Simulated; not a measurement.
Reactions of F2H3OScSi (`[F][Sc]([F])[O][SiH3]`).

Gas-phase electronic energies from the program, PBE0-D4/def2-TZVP geometries. CCSD(T)/CBS is the MP2 limit (def2-TZVPP, def2-QZVPP) plus CCSD(T) − MP2 in def2-TZVPP, frozen cores. This one scheme is used for every species. Functionals use def2-TZVPP. Elements past krypton have def2 core potentials. For In, Sc outer-core shells are correlated without core-valence functions, which leaves a few kJ/mol of doubt a bond. Scalar relativity is left out up to krypton. Each species was taken in one conformer, which may not be the lowest.

| reaction | CCSD/CBS(def2) (kJ/mol) | HF/CBS(def2) (kJ/mol) | B2PLYP (kJ/mol) | CCSD(T)/CBS(def2) (kJ/mol) |
| --- | --- | --- | --- | --- |
| `[F][Sc]([F])[O][SiH3]` → `[OH][Sc]([F])[F]` + `[SiH2]` | 345 | 350 | 343 | 347 |
| `[F][Sc]([F])[O][SiH3]` + `O[SiH3]` → `[F][Sc]([O][SiH3])[O][SiH3]` + H–F | 17 | 28 | 30 | 16 |
| `[F][Sc]([F])[O][SiH3]` + HCl → `[F][Sc]([Cl])[O][SiH3]` + H–F | 1 | 0 | 10 | 1 |
| `[F][Sc]([F])[O][SiH3]` + CH₄ → `[CH3][Sc]([F])[F]` + `O[SiH3]` | 224 | 234 | 231 | 225 |
| `[F][Sc]([F])[O][SiH3]` + H₂O → `[OH][Sc]([F])[F]` + `O[SiH3]` | 30 | 28 | 22 | 30 |
| `[F][Sc]([F])[O][SiH3]` + `CNC` → `C[N](C)[Sc]([F])[O][SiH3]` + H–F | 114 | 147 | 124 | 108 |
| `[F][Sc]([F])[O][SiH3]` + `FC1NCO1` → `FC1OCN1[SiH3]` + `[OH][Sc]([F])[F]` | 64 | 77 | 63 | 63 |
| `[F][Sc]([F])[O][SiH3]` + `[OH][In]([F])[F]` → `[F][In]([F])[O][SiH3]` + `[OH][Sc]([F])[F]` | 13 | 10 | 14 | 14 |
| `[F][Sc]([F])[O][SiH3]` + CH₃OH → `C[O][Sc]([F])[F]` + `O[SiH3]` | 20 | 25 | 14 | 19 |
| `[F][Sc]([F])[O][SiH3]` + `C[SiH2]BO` → `C[SiH2]BO[SiH3]` + `[OH][Sc]([F])[F]` | 32 | 32 | 30 | 32 |

Largest T1 diagnostic: 0.018, for `[OH][In]([F])[F]`.

Wall times of runs on species here (2 to 16 atoms): CCSD(T)/def2-QZVPP single point (6 runs), 0.75 to 87 s each on 2 threads; PBE0-D4/def2-TZVP vibrational analysis (19 runs), 0.8 s to 3.4 min each on 2 to 4 threads, plus one NVIDIA H100 GPU for 3 of the runs. They ran on various AMD EPYC and Arm Neoverse processors (where recorded). Some hosts and some GPUs were shared with other jobs. The program was a development build.
